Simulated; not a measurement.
```yaml
crystal:
  periodic: [false, false, false]
  atoms:
    - {symbol: O, position_ang: [1.830838, 2.136923, -0.362626]}
    - {symbol: S, position_ang: [2.346796, 0.768185, -0.576795]}
    - {symbol: O, position_ang: [1.920621, 0.107969, -1.830910]}
    - {symbol: O, position_ang: [3.745309, 0.529684, -0.168407]}
    - {symbol: C, position_ang: [1.396266, -0.213941, 0.714558]}
    - {symbol: F, position_ang: [1.596112, -1.544123, 0.535183]}
    - {symbol: F, position_ang: [1.846457, 0.099988, 1.958397]}
    - {symbol: C, position_ang: [-0.129669, 0.008893, 0.776642]}
    - {symbol: F, position_ang: [-0.399274, 1.239126, 1.243417]}
    - {symbol: F, position_ang: [-0.637386, -0.890715, 1.680297]}
    - {symbol: C, position_ang: [-0.935393, -0.194443, -0.529424]}
    - {symbol: F, position_ang: [-0.799023, 0.872472, -1.325422]}
    - {symbol: F, position_ang: [-0.538842, -1.310147, -1.167949]}
    - {symbol: C, position_ang: [-2.459178, -0.365270, -0.278396]}
    - {symbol: F, position_ang: [-3.107024, -0.241773, -1.444944]}
    - {symbol: F, position_ang: [-2.746897, -1.568839, 0.220378]}
    - {symbol: F, position_ang: [-2.929732, 0.566021, 0.556001]}
basis:
  gaussian: {orbitals: def2-TZVPD, initial_orbitals: start.molden}
total_charge: -1
hamiltonian: {xc: pbe0, dispersion: d4}
scf: {omitted_lower_state_checks: [starts]}
output: {forces: true, orbitals: {seedname: orbitals}}
```

The file start.molden holds the orbitals of an earlier run on this structure, at another level or in another basis.

```sh
$ dft run in.yaml --threads 4 --pin off --events-out ev --progress --plain --max-ram 6963MiB
```

(1) Does this run fit into the memory that it is given?

## Answers

(1) No. It has 674 basis functions, and the program plans for 11 GiB where 7 GiB are given.

Run time: the PBE0-D4/def2-TZVPD single point behind this (17 atoms in its input) lasted 4.1 s of wall time on 4 threads of Arm Neoverse V2. The host was shared with other jobs. The program was a development build.
